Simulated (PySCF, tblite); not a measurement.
Isomers of C7H8FO (doublet state). Computed with GFN2-xTB (tblite): harmonic, unscaled wavenumbers at the GFN2-xTB geometry, gas phase. The method is semi-empirical: single wavenumbers can be off by several per cent or more. One conformer each. Open shells enter through the occupations alone, without spin polarisation, and single modes of such species can be off by tens of per cent.

Electronic energies: B3LYP/pcH-1 single points on the GFN2-xTB geometries (PySCF, gas phase).

```tsv
SMILES	electronic energy, lowest = 0 (kcal/mol)
C/[C]=C/C=C(/F)C(C)=O	12.1
C=C/C(=C/F)[C](C)C=O	0.0
C=CC(=[C]OCF)C=C	41.2
C=C[C](CF)C(=C)C=O	1.7
```

How do GFN2-xTB zero-point energies change the relative energies?

```json
{"SMILES": "C=C/C(=C/F)[C](C)C=O", "ZPE (kcal/mol)": "79.7", "of it from modes above 1550 cm⁻¹": "39.4", "electronic (kcal/mol)": "0.0", "with ZPE, lowest = 0 (kcal/mol)": "0.0", "lowest mode (cm⁻¹)": "47", "rings": "0"}
{"SMILES": "C=C[C](CF)C(=C)C=O", "ZPE (kcal/mol)": "79.3", "of it from modes above 1550 cm⁻¹": "39.4", "electronic (kcal/mol)": "1.7", "with ZPE, lowest = 0 (kcal/mol)": "1.4", "lowest mode (cm⁻¹)": "48", "rings": "0"}
{"SMILES": "C/[C]=C/C=C(/F)C(C)=O", "ZPE (kcal/mol)": "78.7", "of it from modes above 1550 cm⁻¹": "41.3", "electronic (kcal/mol)": "12.1", "with ZPE, lowest = 0 (kcal/mol)": "11.1", "lowest mode (cm⁻¹)": "54", "rings": "0"}
{"SMILES": "C=CC(=[C]OCF)C=C", "ZPE (kcal/mol)": "79.4", "of it from modes above 1550 cm⁻¹": "42.0", "electronic (kcal/mol)": "41.2", "with ZPE, lowest = 0 (kcal/mol)": "40.9", "lowest mode (cm⁻¹)": "45", "rings": "0"}
```

The zero-point energies span 1.0 kcal/mol, from `C/[C]=C/C=C(/F)C(C)=O` to `C=C/C(=C/F)[C](C)C=O`. The order is unchanged.

And how do the electronic energies of GFN2-xTB itself compare?

`C=C/C(=C/F)[C](C)C=O` 0.0; `C=C[C](CF)C(=C)C=O` 6.3; `C/[C]=C/C=C(/F)C(C)=O` 17.0; `C=CC(=[C]OCF)C=C` 37.6 kcal/mol, lowest = 0. Against the energies above, taken from the same isomer `C=C/C(=C/F)[C](C)C=O`, the largest difference is 4.9 kcal/mol.

What do entropy and thermal enthalpy add at 298.15 K and 1 bar (rigid rotor, harmonic oscillator, one conformer each)?

```csv
SMILES,point group,symmetry number,S (cal/(mol K)),H − H(0) (kcal/mol),ZPE + H − H(0) − TS (kcal/mol)
C=C/C(=C/F)[C](C)C=O,C1,1,98.8,6.86,57.1
C=C[C](CF)C(=C)C=O,C1,1,99.5,6.83,56.5
C=CC(=[C]OCF)C=C,C1,1,102.6,7.04,55.8
```

S holds R ln(2S + 1) for the spin.

Not tabulated: `C/[C]=C/C=C(/F)C(C)=O` (point group not settled).

Wall time of the runs with 17 atoms in the input: PySCF (4 runs), 53 s to 2 min each. They ran on one thread of various AMD EPYC and Arm Neoverse processors. The hosts were shared, so the times are rough.
